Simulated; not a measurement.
One change: `[CH3][GeH2][C]#N` becomes `C[O][GeH2][C]#N`.

PBE0-D4/def2-TZVP geometries, multiplicity 1. Each molecule was computed in one conformer, which needn't be the lowest.

Scalar relativity is left out up to krypton.

```
                                        property  `[CH3][GeH2][C]#N`
  zero-point energy (PBE0-D4/def2-TZVP) / kJ/mol               159.5
              HOMO energy (PBE0/def2-TZVPP) / eV               -9.34
size of the dipole moment (B3LYP/def2-TZVPP) / D                4.33
              LUMO energy (PBE0/def2-TZVPP) / eV               -0.22
           HOMO–LUMO gap (B3LYP/def2-TZVPP) / eV                8.62
             LUMO energy (B3LYP/def2-TZVPP) / eV               -0.48
```

Problem. What does the change do to each property? (Estimate.)

Solution. The program gave:
```
                                        property  `C[O][GeH2][C]#N`  shift
  zero-point energy (PBE0-D4/def2-TZVP) / kJ/mol              173.3   13.8
              HOMO energy (PBE0/def2-TZVPP) / eV              -8.46   0.88
size of the dipole moment (B3LYP/def2-TZVPP) / D               4.72   0.39
              LUMO energy (PBE0/def2-TZVPP) / eV              -0.91  -0.69
           HOMO–LUMO gap (B3LYP/def2-TZVPP) / eV               7.08  -1.54
             LUMO energy (B3LYP/def2-TZVPP) / eV              -1.15  -0.67
```

With PBE0 the HOMO rises by 0.88 eV and the LUMO falls by 0.69 eV, so the gap narrows by about 1.57 eV. PBE moves the HOMO by 1.17 eV and ωB97M-V by 0.72 eV. The zero-point energy changes by 13.8 kJ/mol with +3 modes. Dipoles are sizes alone; their direction can turn.

B3LYP here is the variant with VWN-RPA as its local correlation; programs differ in this.

Positive LUMOs are unbound, so they and the gaps depend on the basis.

Wall times of runs on species here (9 to 10 atoms): PBE0-D4/def2-TZVPP single point (2 runs), 2.5 to 4.7 s each; B97M-V/def2-TZVPP single point (2 runs), 6 to 8 s each; wB97M-V/def2-TZVPP single point (2 runs), 8.5 to 18 s each; PBE0-D4/def2-TZVP relaxation (2 runs), 18 to 23 s each; PBE0-D4/def2-TZVP vibrational analysis (2 runs), 2.3 to 4.5 min each. They ran on 2 to 4 threads (processor not recorded). The program was a development build.
